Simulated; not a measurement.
Reactions of C₂H₅FSeSi (`C=C(F)[SiH2][SeH]`).

Calculated with an electronic-structure code (gas phase, PBE0-D4/def2-TZVP geometries, no zero-point term in ΔE). CBS: MP2 limit from def2 TZ/QZ plus the TZ coupled-cluster correction, frozen cores. This one scheme is used for every species. Double bonds are as drawn, so ΔE can hold a change between cis and trans. DFT in def2-TZVPP. def2 core potentials past Kr. For Se, Sn outer-core shells are correlated without core-valence functions, which leaves a few kJ/mol of doubt a bond. Scalar relativity is left out up to krypton. One conformer a species, not always the lowest. Close contacts that the SMILES don't draw, and that count in the energies: Al···F 2.08 Å in `C=C(F)[SiH2][O][AlH2]`.

```csv
reaction,B2PLYP (kJ/mol)
`C=C(F)[SiH2][SeH]` + `[Cl][AlH][Cl]` → `C=C(F)[SiH3]` + `[Cl][Al]([Cl])[SeH]`,-56
`C=C(F)[SiH2][SeH]` + `C#CO` → `C=C(F)[SiH2]O` + `C#C[SeH]`,-86
`C=C(F)[SiH2][SeH]` + `[CH3][SnH2][O][AlH2]` → `C=C(F)[SiH2][O][AlH2]` + `[CH3][SnH2][SeH]`,-114
`C=C(F)[SiH2][SeH]` + `NBF` → `FB[SeH]` + `C=C(F)[SiH2]N`,74
`C=C(F)[SiH2][SeH]` + `[NH2][Al]([OH])[F]` → `[OH][Al]([F])[SeH]` + `C=C(F)[SiH2]N`,-18
`C=C(F)[SiH2][SeH]` + `[CH2]1[AlH][SiH2]1` → `[SeH][SiH]1[CH2][AlH]1` + `C=C(F)[SiH3]`,-9
`C=C(F)[SiH2][SeH]` + `OC1=NC1` → `[SeH]C1=NC1` + `C=C(F)[SiH2]O`,-46
`C=C(F)[SiH2][SeH]` + `C/C=C(\N)F` → `C=C(F)[SiH2]N` + `C/C=C(\F)[SeH]`,17
`C=C(F)[SiH2][SeH]` + NH₃ → `N[SiH2][SeH]` + `C=CF`,-61
`C=C(F)[SiH2][SeH]` + `OPO` → `OP(O)[SeH]` + `C=C(F)[SiH3]`,33
```

Problem. Give the CCSD(T)/CBS values in the same order. (An estimate is asked.)

Solution. Computed: -56, -85, -118, 74, -17, -7, -45, 17, -56, 37 kJ/mol.

Largest T1 diagnostic: 0.013, for `[CH3][SnH2][O][AlH2]`.

Wall times of runs on species here (4 to 12 atoms): PBE0-D4/def2-TZVPP single point (26 runs), 0.45 to 5.5 s each; PBE0-D4/def2-TZVP relaxation (26 runs), 2.4 s to 1.7 min each; CCSD(T)/def2-TZVPP single point (26 runs), 1.6 s to 6.3 min each; PBE0-D4/def2-TZVP vibrational analysis (19 runs), 7.5 s to 2.8 min each. They ran on 2 to 4 threads of various AMD EPYC, Arm Neoverse and Intel Xeon processors (where recorded). Some hosts were shared, and the program was a development build.
